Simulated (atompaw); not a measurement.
Mo (Z = 42): PAW (atompaw) pseudisation with PBE, scalar-relativistic reference atom.

- Element: Mo (Z = 42)
- Generator: atompaw 4.2.0.5
- Type: PAW
- Functional: PBE
- Relativity: scalar-relativistic
- Frozen core: [Ar] 3d10 4s2
- Valence charge: 12
- Reference configuration: 4p6 4d4.5 5s0 5p0 (charge +1.5)
- Partial waves: 5s (bound, empty): rc 2.65 bohr; 5s channel at 3.3 Ry: rc 2.65 bohr; 4p (bound): rc 2.10 bohr; 5p (bound, empty): rc 2.05 bohr; 4d (bound): rc 2.65 bohr; 4d channel at 0.45 Ry: rc 1.90 bohr
- Local potential: vpsmatchnc scheme with l = 3 at 0 Ry, radius 2.05 bohr
- Core correction: smooth core density matched at 1.60 bohr
- Augmentation charge: gaussian compensation charge, radius 2.00 bohr; PAW radius 2.65 bohr; waves and projectors: custom rrkj gramschmidtortho

All-electron outer shells of the reference configuration (PBE, scalar-relativistic, ld1.x):

| shell | level (eV) | outermost node (bohr) | outermost maximum (bohr) |
| --- | --- | --- | --- |
| 4s | -76.66 | 0.51 | 0.99 |
| 4p | -50.76 | 0.52 | 1.08 |
| 4d | -15.38 | 0.53 | 1.37 |
| 5s | -13.61 | 1.33 | 2.72 |
| 5p | -9.13 | 1.51 | 3.32 |

Question: Does the generator finish with these settings?

Answer: No. atompaw 4.2.0.5 stopped with "atompaw: The overlap operator has at least one negative eigenvalue!": the overlap operator built from these waves and projectors is not positive definite.

Timing: the atompaw run behind this lasted 1.9 s of wall time on one thread (processor not recorded).
